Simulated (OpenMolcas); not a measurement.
An OpenMolcas run meant for Pa3+ (ANO-RCC-MB, DKH3; inactive shells 1s 2s 2p 3s 3p 3d 4s 4p 4d 4f 5s 5p 5d 6s 6p; intended active space 2 electrons in 7 orbitals (5f)). One step of its input:

```
&RASSCF
FileOrb=start.orb
Symmetry=1
Spin=3
nActEl=2 0 0
Inactive=21 22
Ras2=0 7
CIRoot=24 24 1
SDav=21
CIMx=300
Iter=50 100
PrWF=0.3
OrbListing=Nothing
MaxOrb=0
Atom
>>> COPY $Project.JobIph JOB001
```

Lines from the output:

```
...
      Number of secondary orbitals               9
      Spin quantum number                      1.0
      State symmetry                             1
Orbital specifications:
      -----------------------

      Symmetry species                           1   2
                                                ag  au
      Frozen orbitals                            0   0
      Inactive orbitals                         21  22
      Active orbitals                            0   7
      RAS1 orbitals                              0   0
      RAS2 orbitals                              0   7
      RAS3 orbitals                              0   0
      Secondary orbitals                         6   3
      Deleted orbitals                           0   0
      Number of basis functions                 27  32
      Number of CSFs                            21
      Number of root(s) required                24
 ************ ERROR ***********
  You can't ask for more roots
  than there are configurations
 ******************************
--- Stop Module: rasscf at  /rc=_RC_INPUT_ERROR_ ---
.####################.
.# User input error #.
.####################.
```

Question: What is wrong with the input?

Answer: CIRoot asks for more roots than the active space has configuration state functions.

Cost: the OpenMolcas run behind this lasted 0.27 s of wall time on one thread (processor not recorded). Command: `OMP_NUM_THREADS=1 MOLCAS_MEM=2252 MOLCAS_PROJECT=a pymolcas a.inp > a.log`.
